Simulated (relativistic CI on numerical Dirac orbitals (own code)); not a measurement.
## Level scheme of Sg77+

Calculated at this level of theory: Dirac-Coulomb-Breit CI, KLI orbitals optimised for each configuration, QED by a radiative potential, unscaled Slater integrals (own radial code, finite nucleus).

Configurations in the expansion (outside the closed core [Ar]): 3d¹⁰4s, 3d¹⁰4p, 3d¹⁰4d, 3d¹⁰4f, 3d¹⁰5s, 3d¹⁰5p, 3d¹⁰5d, 3d¹⁰5f, 3d¹⁰5g, 3d⁹4s², 3d⁹4p², 3d⁸4s4p², 3d¹⁰6s, 3d⁹4p4d, 3d¹⁰6p, 3d⁹4s4p. Levels of other configurations are missing.

```tsv
No.	Configuration	Term	J	E (eV)	%	Next component (%)	jj configuration (%)
41	3d⁹4p²(3P)	²D	3/2	4659.65	32	26 ⁴D	3d5/2^5 4p1/2 4p3/2 (100)
42	3d⁹4p²(3P)	²F	5/2	4661.03	45	27 ⁴P	3d5/2^5 4p1/2 4p3/2 (100)
43	3d⁹4p²(1D)	²G	9/2	4662.30	66	34 ⁴F	3d5/2^5 4p1/2 4p3/2 (100)
44	3d⁹4p²(1D)	²P	3/2	4666.59	51	41 ²D	3d5/2^5 4p1/2 4p3/2 (100)
45	3d⁹4p²(1D)	²D	5/2	4667.49	61	25 ⁴P	3d5/2^5 4p1/2 4p3/2 (100)
46	3d⁹4p²(1D)	²P	1/2	4667.55	52	41 ²S	3d5/2^5 4p1/2 4p3/2 (100)
47	3d⁹4p²(1D)	²F	7/2	4669.93	72	13 ⁴F	3d5/2^5 4p1/2 4p3/2 (100)
48	3d⁹4s4p	⁴P°	1/2	4817.76	83	12 ⁴D°	3d3/2^3 3d5/2^6 4s 4p3/2 (100)
49	3d⁹4s4p	⁴D°	3/2	4823.49	41	40 ⁴P°	3d3/2^3 3d5/2^6 4s 4p3/2 (100)
50	3d⁹4s4p	²F°	7/2	4823.58	54	39 ⁴F°	3d3/2^3 3d5/2^6 4s 4p3/2 (100)
51	3d⁹4s4p	⁴D°	5/2	4826.73	40	24 ⁴F°	3d3/2^3 3d5/2^6 4s 4p3/2 (100)
52	3d⁹4s4p	²P°	1/2	4849.47	72	27 ⁴D°	3d3/2^3 3d5/2^6 4s 4p3/2 (100)
53	3d⁹4s4p	²F°	5/2	4851.50	67	16 ²D°	3d3/2^3 3d5/2^6 4s 4p3/2 (100)
54	3d⁹4s4p	²D°	3/2	4854.81	63	14 ²P°	3d3/2^3 3d5/2^6 4s 4p3/2 (100)
55	3d⁹4p4d	⁴P°	1/2	4896.81	57	20 ⁴D°	3d5/2^5 4p1/2 4d3/2 (100)
56	3d⁹4p4d	⁴D°	3/2	4901.23	36	19 ⁴P°	3d5/2^5 4p1/2 4d3/2 (100)
57	3d⁹4p4d	²H°	9/2	4902.27	40	27 ⁴H°	3d5/2^5 4p1/2 4d3/2 (100)
58	3d⁹4p4d	⁴F°	5/2	4906.58	32	19 ²D°	3d5/2^5 4p1/2 4d3/2 (100)
59	3d⁹4p4d	⁴G°	7/2	4907.53	28	25 ²G°	3d5/2^5 4p1/2 4d3/2 (100)
60	3d⁹4p4d	²P°	3/2	4932.62	32	23 ⁴P°	3d5/2^5 4p1/2 4d3/2 (100)
61	3d⁹4p4d	²F°	7/2	4933.96	37	24 ²G°	3d5/2^5 4p1/2 4d3/2 (100)
62	3d⁹4p4d	²D°	5/2	4939.01	32	19 ²F°	3d5/2^5 4p1/2 4d3/2 (100)
63	3d⁹4p²(3P)	⁴D	1/2	5018.37	80	16 ²P	3d3/2^3 3d5/2^6 4p1/2 4p3/2 (100)
64	3d⁹4p²(3P)	⁴F	3/2	5024.86	42	25 ⁴D	3d3/2^3 3d5/2^6 4p1/2 4p3/2 (100)
65	3d⁹4p²(3P)	⁴F	5/2	5026.06	55	22 ²D	3d3/2^3 3d5/2^6 4p1/2 4p3/2 (100)
66	3d⁹4p²(1D)	²G	7/2	5029.20	60	24 ²F	3d3/2^3 3d5/2^6 4p1/2 4p3/2 (100)
67	3d⁹4p²(1D)	²P	1/2	5033.45	42	34 ⁴P	3d3/2^3 3d5/2^6 4p1/2 4p3/2 (100)
68	3d⁹4p²(1D)	²F	5/2	5036.53	52	26 ²D	3d3/2^3 3d5/2^6 4p1/2 4p3/2 (100)
69	3d⁹4p²(1D)	²D	3/2	5037.88	41	28 ²P	3d3/2^3 3d5/2^6 4p1/2 4p3/2 (100)
70	3d⁹4p4d	²P°	1/2	5050.95	48	25 ⁴P°	3d5/2^5 4p1/2 4d5/2 (100)
71	3d⁹4p4d	⁴F°	9/2	5051.07	57	21 ⁴G°	3d5/2^5 4p1/2 4d5/2 (100)
72	3d⁹4p4d	²D°	3/2	5052.00	51	21 ²P°	3d5/2^5 4p1/2 4d5/2 (100)
73	3d⁹4p4d	²H°	11/2	5055.47	42	31 ⁴H°	3d5/2^5 4p1/2 4d5/2 (100)
74	3d⁹4p4d	²D°	5/2	5059.04	31	27 ⁴P°	3d5/2^5 4p1/2 4d5/2 (100)
75	3d⁹4p4d	⁴D°	7/2	5060.83	31	30 ²F°	3d5/2^5 4p1/2 4d5/2 (100)
76	3d⁹4p4d	²P°	3/2	5062.26	29	29 ²D°	3d5/2^5 4p1/2 4d5/2 (100)
77	3d⁹4p4d	²F°	7/2	5062.92	30	26 ⁴D°	3d5/2^5 4p1/2 4d5/2 (100)
78	3d⁹4p4d	²F°	5/2	5064.32	38	29 ²D°	3d5/2^5 4p1/2 4d5/2 (100)
79	3d⁹4p4d	²G°	9/2	5065.27	38	26 ⁴G°	3d5/2^5 4p1/2 4d5/2 (100)
80	3d⁹4p4d	²P°	1/2	5110.10	48	38 ⁴D°	3d5/2^5 4p1/2 4d5/2 (93)
81	3d⁹4p4d	⁴H°	7/2	5265.66	59	32 ²G°	3d3/2^3 3d5/2^6 4p1/2 4d3/2 (100)
82	3d⁹4p4d	²D°	3/2	5272.26	44	38 ⁴F°	3d3/2^3 3d5/2^6 4p1/2 4d3/2 (100)
83	3d⁹4p4d	⁴G°	5/2	5277.77	46	39 ²F°	3d3/2^3 3d5/2^6 4p1/2 4d3/2 (100)
84	3d⁹4p4d	²P°	1/2	5287.39	50	28 ⁴D°	3d3/2^3 3d5/2^6 4p1/2 4d3/2 (99)
85	3d⁹4p4d	²F°	5/2	5301.73	41	37 ⁴G°	3d3/2^3 3d5/2^6 4p1/2 4d3/2 (100)
```

Energies count from the lowest computed level; ° marks odd parity. Percentages are summed over parent terms; the parents shown are those of the largest component, closed shells are left out there. Filled j subshells are mostly left out of the jj labels.

The mean weight of the leading LS term, summed over parents, in these 45 levels is 48 %, and that of the leading jj configuration (from the same eigenvectors) 100 %, so jj coupling describes them better and the LS labels are nominal.

At this charge energies of transitions that change n are usually good to better than 1 %, and those within a shell (Δn = 0) to a few per cent.

LS names give the leading component of a level, which can be under half, so a name can repeat, a term be missing and a line seem to break the LS rules.

Timing: the calculation behind this needed 0.97 s (wall time) on one thread (processor not recorded).
